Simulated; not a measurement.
All-electron atom: Ra in [Rn] 7s2. Method: scalar-relativistic Kohn-Sham, LDA (Slater exchange, Perdew-Wang correlation), spin-polarised, spherical densities, finite nucleus; Fermi nuclear charge, rms radius 5.7211 fm; computed with a radial shooting solver on a logarithmic mesh with Libxc functionals.

X-ray form factor f0, the Fourier transform of the density (f0(0) = 88):

| sin(theta)/lambda (1/angstrom) | f0 (electrons) |
|---|---|
| 0.05 | 86.195 |
| 0.1 | 82.290 |
| 0.15 | 77.997 |
| 0.2 | 73.715 |
| 0.25 | 69.573 |
| 0.3 | 65.697 |
| 0.4 | 58.864 |
| 0.5 | 53.013 |
| 0.6 | 47.904 |
| 0.8 | 39.608 |
| 1 | 33.342 |
| 1.25 | 27.248 |
| 1.5 | 22.497 |
| 2 | 16.533 |

Timing: the run behind this needed 0.31 s (wall time) on one thread (processor not recorded).
